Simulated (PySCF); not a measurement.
Orbital energies, ionisation energy and electron affinity

InH2(nPr), C3H9In.
Z-matrix (Å and degrees, PBE0-D3(BJ)/def2-SVP geometry), rows numbered from 1:
```
In
H   1  1.7413
H   1  1.7416  2  118.85
C   1  2.1807  2  120.78  3   178.14
C   4  1.5295  1  112.89  2   -92.95
C   5  1.5234  4  113.09  1  -179.59
H   4  1.1031  1  108.22  2   145.07
H   4  1.1028  1  108.51  2    29.42
H   5  1.1051  4  110.19  1    58.41
H   5  1.1051  4  110.16  1   -57.55
H   6  1.1019  5  111.00  4    59.88
H   6  1.1016  5  111.81  4  -179.77
H   6  1.1019  5  111.01  4   -59.43
```

Level: B3LYP/def2-SVPD (PySCF). Frontier orbitals with their largest atomic shares (Löwdin; up to four atoms above 4 %):

| orbital | ε (eV) | main atoms |
| --- | --- | --- |
| HOMO−3 | -9.36 | C5 26 %, C4 20 %, C6 19 %, H12 9 % |
| HOMO−2 | -9.07 | C5 27 %, C6 14 %, C4 13 %, H10 11 % |
| HOMO−1 | -7.66 | In1 40 %, H3 27 %, H2 27 % |
| HOMO | -6.94 | ? |
| LUMO | -1.88 | In1 70 %, H2 8 %, H3 8 %, C4 7 % |
| LUMO+1 | -0.07 | In1 39 %, C4 13 %, H2 11 %, H3 11 % |
| LUMO+2 | 0.17 | In1 59 %, H2 11 %, H3 11 %, C4 6 % |

What vertical ionisation energy does ΔSCF give, and how far is −ε(HOMO) from it?

ΔSCF: 9.03 eV (871 kJ/mol; threshold wavelength 137 nm); ⟨S²⟩ of the doublet left behind is 0.755, against 0.75 for a pure doublet. −ε(HOMO) is 6.94 eV, 2.09 eV below it. For the exact functional −ε(HOMO) would equal the first vertical ionisation energy; B3LYP (global hybrid, 20 % exact exchange) falls short of its own ΔSCF value by 23 %.

On which atoms does the HOMO lie?

C4 (carbon bonded to C, In and 2 H) 37 %, In1 (indium bonded to C and 2 H) 23 %, C5 (carbon bonded to 2 C and 2 H) 7 %, H2 (hydrogen on indium) 7 %, so no atom holds as much as 40 %. The HOMO−1 lies 0.72 eV lower.

And the vertical electron affinity, the fundamental gap, Mulliken's electronegativity and the hardness (with the factor ½)?

EA = 0.10 eV by ΔSCF (−ε(LUMO) = 1.88 eV). IE − EA = 8.93 eV against an orbital gap of 5.06 eV; (IE + EA)/2 = 4.56 eV; (IE − EA)/2 = 4.46 eV.

The lowest singlet excitation (vertical TDDFT, same level) lies at 4.03 eV. How far is it below IE − EA?

IE − EA = 8.93 eV, so by 4.90 eV.

What total energies stand behind the ΔSCF value?

E(N) = -309.81922 Eh and E(N − 1) = -309.48750 Eh at the same geometry, 0.33172 Eh apart. With one more electron, E(N + 1) = -309.82282 Eh.

How many of the 10 lowest singlet excitations (vertical TDDFT, same level) lie below the ionisation energy?

All 10; they run from 4.03 to 7.27 eV.

With α = 80.7 au, estimate the like-pair dispersion coefficient by London's formula C6 = (3/4)α²I.

I = 0.3317 Eh, so C6 ≈ 1620 au, a rough estimate.

Isolated species at its PBE0-D3(BJ)/def2-SVP geometry (one conformer only). Atoms past krypton carry effective core potentials; spin–orbit coupling is left out.

Cost: the TDDFT B3LYP/def2-SVPD run behind this (13 atoms in its input) needed 40 s of wall time on one thread (processor not recorded).
